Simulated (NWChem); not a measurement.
System: CH$_{7}$BO; SMILES of its parts B.CO

Output (shortened):

```
             Northwest Computational Chemistry Package (NWChem) 7.3.0
             --------------------------------------------------------

 C1  symmetry detected

                             Geometry "geometry" -> ""
                             -------------------------

 Output coordinates in angstroms (scale by  1.889725989 to convert to a.u.)

  No.       Tag          Charge          X              Y              Z
 ---- ---------------- ---------- -------------- -------------- --------------
    1 B                    5.0000    -0.25291965     1.40437382    -0.00050111
    2 H                    1.0000    -0.88039737     1.34617367    -1.05188807
    3 H                    1.0000    -0.94586841     1.41217489     1.00206183
    4 H                    1.0000     0.66557892     2.20672248    -0.00137423
    5 C                    6.0000    -0.27211850    -1.20302738    -0.00374090
    6 O                    8.0000     0.53617008    -0.03363619     0.08714976
    7 H                    1.0000    -0.83573305    -1.21507959    -0.94884464
    8 H                    1.0000    -0.97620000    -1.15664439     0.83484747
    9 H                    1.0000     0.36306814    -2.09482423     0.09011668
   10 H                    1.0000     1.21750037    -0.03313816    -0.59716620

 Effective nuclear repulsion energy (a.u.)      81.0238170311

  pbe96 is a nonlocal functional; adding pw91lda local functional.

                                 NWChem DFT Module
                                 -----------------

 Summary of "ao basis" -> "ao basis" (spherical)
 ------------------------------------------------------------------------------
       Tag                 Description            Shells   Functions and Types
 ---------------- ------------------------------  ------  ---------------------
 B                          def2-svp                 6       14   3s2p1d
 H                          def2-svp                 3        5   2s1p
 C                          def2-svp                 6       14   3s2p1d
 O                          def2-svp                 6       14   3s2p1d

            General Information
            -------------------
          SCF calculation type: DFT
          Wavefunction type:  closed shell.
          No. of atoms     :    10
          No. of electrons :    26
           Alpha electrons :    13
            Beta electrons :    13
          Charge           :     0
          Spin multiplicity:     1
          Use of symmetry is: off; symmetry adaption is: off
          Maximum number of iterations: 150
          AO basis - number of functions:    77
                     number of shells:    39
          Convergence on energy requested:  1.00D-06
          Convergence on density requested:  1.00D-05
          Convergence on gradient requested:  5.00D-04

              XC Information
              --------------
                        RevPBE Exchange Functional  1.000
            Perdew 1991 LDA Correlation Functional  1.000 local
           PerdewBurkeErnz. Correlation Functional  1.000 non-local

             Grid Information
             ----------------
          Grid used for XC integration:  medium
          Radial quadrature: Mura-Knowles
          Angular quadrature: Lebedev.
          Tag              B.-S. Rad. Rad. Pts. Rad. Cut. Ang. Pts.
          ---              ---------- --------- --------- ---------
          B                   0.85       49          10.0       434
          H                   0.35       45          11.0       434
          C                   0.70       49          10.0       434
          O                   0.60       49           7.0       434
          Grid pruning is: on
          Number of quadrature shells:   462
          Spatial weights used:  Erf1

      Superposition of Atomic Density Guess
      -------------------------------------

 Sum of atomic energies:        -140.31491212

      Non-variational initial energy
      ------------------------------

 Total energy =    -141.881611
 1-e energy   =    -349.229725
 2-e energy   =     126.324297
 HOMO         =      -0.371251
 LUMO         =       0.057154

     ---------------------------------------------
      Total Density - Mulliken Population Analysis
     ---------------------------------------------

    Atom       Charge   Shell Charges
 -----------   ------   -------------------------------------------------------
    1 B    5     5.13   1.99  0.89  0.25  1.43  0.52  0.06
    2 H    1     1.09   0.74  0.34  0.01
    3 H    1     1.09   0.74  0.33  0.01
    4 H    1     1.08   0.74  0.33  0.01
    5 C    6     5.85   1.99  0.92  0.21  1.83  0.86  0.04
    6 O    8     8.36   1.99  1.07  0.60  2.90  1.79  0.01
    7 H    1     0.92   0.69  0.21  0.02
    8 H    1     0.92   0.69  0.21  0.02
    9 H    1     0.91   0.68  0.21  0.02
   10 H    1     0.64   0.52  0.06  0.06

   convergence    iter        energy       DeltaE   RMS-Dens  Diis-err
 ---------------- ----- ----------------- --------- --------- ---------
 d= 0,ls=0.0,diis     1   -142.1534861563 -2.23D+02  9.26D-03  3.26D-01
 d= 0,ls=0.0,diis     2   -142.1761758514 -2.27D-02  4.49D-03  1.68D-01
 d= 0,ls=0.0,diis     3   -142.1919731539 -1.58D-02  1.57D-03  4.24D-02
 d= 0,ls=0.0,diis     4   -142.1964923557 -4.52D-03  4.91D-04  3.18D-03
 d= 0,ls=0.0,diis     5   -142.1967693990 -2.77D-04  1.45D-04  3.66D-04
  Resetting Diis
 d= 0,ls=0.0,diis     6   -142.1968065687 -3.72D-05  2.47D-05  3.41D-06
 d= 0,ls=0.0,diis     7   -142.1968070320 -4.63D-07  7.10D-06  8.15D-08

         Total DFT energy =     -142.196807031976
      One electron energy =     -351.591108061784
           Coulomb energy =      148.954039054492
    Exchange-Corr. energy =      -20.583555055806
 Nuclear repulsion energy =       81.023817031122

 Numeric. integr. density =       25.999996892711

                       DFT Final Molecular Orbital Analysis
                       ------------------------------------

 Vector   11  Occ=2.000000D+00  E=-3.116732D-01
              MO Center=  9.1D-02,  6.4D-02,  7.6D-02, r^2= 2.6D+00
   Bfn.  Coefficient  Atom+Function         Bfn.  Coefficient  Atom+Function
  ----- ------------  ---------------      ----- ------------  ---------------
    49      0.325680   6 O  pz               47      0.283657   6 O  px
    52      0.231714   6 O  pz               58      0.221333   7 H  s
    48     -0.203605   6 O  py               50      0.201388   6 O  px
    68     -0.174292   9 H  s                35     -0.169857   5 C  pz
     5     -0.155324   1 B  py               20      0.146413   3 H  s

 Vector   12  Occ=2.000000D+00  E=-2.413816D-01
              MO Center= -1.1D-01,  1.6D+00,  2.3D-01, r^2= 1.8D+00
   Bfn.  Coefficient  Atom+Function         Bfn.  Coefficient  Atom+Function
  ----- ------------  ---------------      ----- ------------  ---------------
    25     -0.335286   4 H  s                 4      0.330247   1 B  px
    20      0.286196   3 H  s                26     -0.180251   4 H  s
     5      0.172656   1 B  py               21      0.150122   3 H  s
     6     -0.147515   1 B  pz                7     -0.129834   1 B  px
     9      0.068403   1 B  pz               34     -0.064903   5 C  py

 Vector   13  Occ=2.000000D+00  E=-2.307883D-01
              MO Center= -4.7D-01,  1.3D+00, -2.5D-01, r^2= 1.9D+00
   Bfn.  Coefficient  Atom+Function         Bfn.  Coefficient  Atom+Function
  ----- ------------  ---------------      ----- ------------  ---------------
    15      0.354378   2 H  s                 6      0.351265   1 B  pz
    16      0.223376   2 H  s                20     -0.215741   3 H  s
    49      0.193109   6 O  pz               21     -0.145695   3 H  s
    25     -0.134124   4 H  s                52      0.127293   6 O  pz
     4      0.119743   1 B  px                9     -0.102651   1 B  pz

 Vector   14  Occ=0.000000D+00  E=-1.255511D-02
              MO Center=  8.9D-01, -2.2D-01, -5.4D-01, r^2= 3.3D+00
   Bfn.  Coefficient  Atom+Function         Bfn.  Coefficient  Atom+Function
  ----- ------------  ---------------      ----- ------------  ---------------
    74      1.027177  10 H  s                46     -0.808125   6 O  s
    32     -0.640834   5 C  s                69      0.455809   9 H  s
     3     -0.441535   1 B  s                37      0.374868   5 C  py
    59      0.322388   7 H  s                52      0.235859   6 O  pz
    45     -0.232296   6 O  s                64      0.213534   8 H  s

 Vector   15  Occ=0.000000D+00  E= 4.682001D-02
              MO Center= -2.3D-01, -1.7D+00, -6.3D-02, r^2= 4.3D+00
   Bfn.  Coefficient  Atom+Function         Bfn.  Coefficient  Atom+Function
  ----- ------------  ---------------      ----- ------------  ---------------
    32      2.439913   5 C  s                69     -1.428014   9 H  s
    59     -0.995709   7 H  s                64     -0.876135   8 H  s
    46     -0.592796   6 O  s                31      0.344817   5 C  s
    51      0.177038   6 O  py               74      0.170502  10 H  s
    30     -0.165941   5 C  s                36      0.140755   5 C  px

 Vector   16  Occ=0.000000D+00  E= 6.738642D-02
              MO Center= -2.1D-01, -5.3D-01,  1.7D-01, r^2= 5.2D+00
   Bfn.  Coefficient  Atom+Function         Bfn.  Coefficient  Atom+Function
  ----- ------------  ---------------      ----- ------------  ---------------
    64      1.121908   8 H  s                36      0.922237   5 C  px
    69     -0.897039   9 H  s                74     -0.743838  10 H  s
    59      0.654993   7 H  s                 7      0.440411   1 B  px
    32     -0.390243   5 C  s                 8     -0.382599   1 B  py
    33      0.341085   5 C  px               21      0.308353   3 H  s

     ---------------------------------------------
      Total Density - Mulliken Population Analysis
     ---------------------------------------------

    Atom       Charge   Shell Charges
 -----------   ------   -------------------------------------------------------
    1 B    5     5.15   1.99  0.77  0.22  1.60  0.52  0.05
    2 H    1     1.08   0.74  0.32  0.01
    3 H    1     1.07   0.74  0.31  0.01
    4 H    1     1.07   0.74  0.32  0.01
    5 C    6     5.85   1.98  0.92  0.12  2.07  0.71  0.05
    6 O    8     8.15   1.99  1.09  0.60  2.90  1.56  0.01
    7 H    1     0.95   0.75  0.18  0.02
    8 H    1     0.93   0.74  0.17  0.02
    9 H    1     0.96   0.75  0.19  0.02
   10 H    1     0.79   0.68  0.04  0.07

     -------------------------------------------
      Total Density - Lowdin Population Analysis
     -------------------------------------------

    Atom       Charge   Shell Charges
 -----------   ------   -------------------------------------------------------
    1 B    5     5.31   1.96  0.53  0.29  1.49  0.87  0.16
    2 H    1     1.06   0.65  0.38  0.03
    3 H    1     1.05   0.65  0.37  0.03
    4 H    1     1.05   0.65  0.37  0.03
    5 C    6     5.90   1.96  0.59  0.30  1.84  1.10  0.11
    6 O    8     7.85   1.97  0.86  0.52  2.71  1.77  0.03
    7 H    1     0.97   0.65  0.26  0.07
    8 H    1     0.95   0.64  0.25  0.07
    9 H    1     0.98   0.65  0.26  0.07
   10 H    1     0.88   0.56  0.15  0.17

     Multipole analysis of the density
     ---------------------------------

     L   x y z        total         alpha         beta         nuclear
     -   - - -        -----         -----         ----         -------
     0   0 0 0     -0.000000    -13.000000    -13.000000     26.000000

     1   1 0 0      0.632634      0.316317      0.316317      0.000000
     1   0 1 0     -1.792121     -0.896061     -0.896061     -0.000000
     1   0 0 1     -0.368456     -0.184228     -0.184228     -0.000000

     2   2 0 0    -15.235879    -22.691872    -22.691872     30.147864
     2   1 1 0      0.769920     -0.214063     -0.214063      1.198046
     2   1 0 1     -1.395576     -0.057810     -0.057810     -1.279957
     2   0 2 0    -18.681738    -70.823359    -70.823359    122.964980
     2   0 1 1      0.080184      0.014429      0.014429      0.051327
     2   0 0 2    -16.589067    -15.674940    -15.674940     14.760813
```

Level: revPBE/def2-SVP. Structure relaxed at the PBE0/def2-SVP level.

Problem. Which NWChem input produces such a log?

Solution. Several could match; the one computed here: the input that was run:
```
start job
memory heap 200 mb stack 900 mb global 1100 mb
geometry units angstroms noautoz
  B     -0.255256     1.412396     0.011451
  H     -0.911315     1.370954    -1.023150
  H     -0.920802     1.413528     1.032440
  H      0.668891     2.208060    -0.005128
  C     -0.294140    -1.194585    -0.021079
  O      0.525078    -0.032186     0.061248
  H     -0.883144    -1.191580    -0.950645
  H     -0.974952    -1.152887     0.836749
  H      0.336626    -2.091968     0.045336
  H      1.187666    -0.028638    -0.641222
end
basis spherical
  * library def2-svp
end
dft
  xc revpbe cpbe96
  iterations 150
  mulliken
end
task dft energy
```
